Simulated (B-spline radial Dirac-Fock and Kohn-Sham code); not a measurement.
X-ray scattering factor of No⁶⁷⁺

System: the No⁶⁷⁺ ion in the configuration [Ar] 3d10 4s2 4p5.

Input of the calculation (task.json; shells as n, l, electrons):

```json
{"items": [{
  "Z": 102,
  "q": 67,
  "cfg": [[1, 0, 2], [2, 0, 2], [2, 1, 6], [3, 0, 2], [3, 1, 6], [3, 2, 10], [4, 0, 2], [4, 1, 5]],
  "A": 259,
  "rrms": 5.8989,
  "do": ["scatter"],
  "s": [0.0, 0.09, 0.11, 0.13, 0.15, 0.18, 0.21, 0.25, 0.29, 0.34, 0.4, 0.47, 0.55, 0.65, 0.76, 0.89, 1.05, 1.24, 1.45, 1.71, 2.01, 2.36, 2.78],
  "pz": [0, 0.1, 0.2, 0.3, 0.4, 0.5, 0.6, 0.8, 1.0, 1.2, 1.4, 1.6, 1.8, 2.0, 2.5, 3.0, 4.0, 5.0, 7.0, 10.0, 15.0, 20.0, 30.0, 40.0, 60.0, 100.0],
  "hv_scatter": [2000, 5000, 8047.8, 20000, 50000, 100000, 200000, 500000]
}]}
```

Run with: `python xray_run.py task.json out`

These are calculated numbers from a radial atomic solver; the model is configuration-average Dirac-Fock orbitals. f₀ is the Fourier transform of the spherical electron density, S the Waller-Hartree incoherent function, and s = sin θ/λ.

| s (Å⁻¹) | f₀ | S |
| --- | --- | --- |
| 0 | 35.000 | 0.000 |
| 0.09 | 34.949 | 0.052 |
| 0.11 | 34.924 | 0.078 |
| 0.13 | 34.893 | 0.109 |
| 0.15 | 34.858 | 0.144 |
| 0.18 | 34.796 | 0.207 |
| 0.21 | 34.723 | 0.281 |
| 0.25 | 34.608 | 0.396 |
| 0.29 | 34.475 | 0.529 |
| 0.34 | 34.282 | 0.720 |
| 0.4 | 34.013 | 0.983 |
| 0.47 | 33.651 | 1.333 |
| 0.55 | 33.177 | 1.782 |
| 0.65 | 32.502 | 2.404 |
| 0.76 | 31.669 | 3.150 |
| 0.89 | 30.582 | 4.086 |
| 1.05 | 29.135 | 5.276 |
| 1.24 | 27.328 | 6.694 |
| 1.45 | 25.310 | 8.217 |
| 1.71 | 22.903 | 9.996 |
| 2.01 | 20.378 | 11.880 |
| 2.36 | 17.850 | 13.829 |
| 2.78 | 15.366 | 15.830 |

f₀ starts at the number of electrons, 35, and has fallen to half at s ≈ 2.42 Å⁻¹. The sum of ⟨r²⟩ over the electrons is 0.8594 bohr².
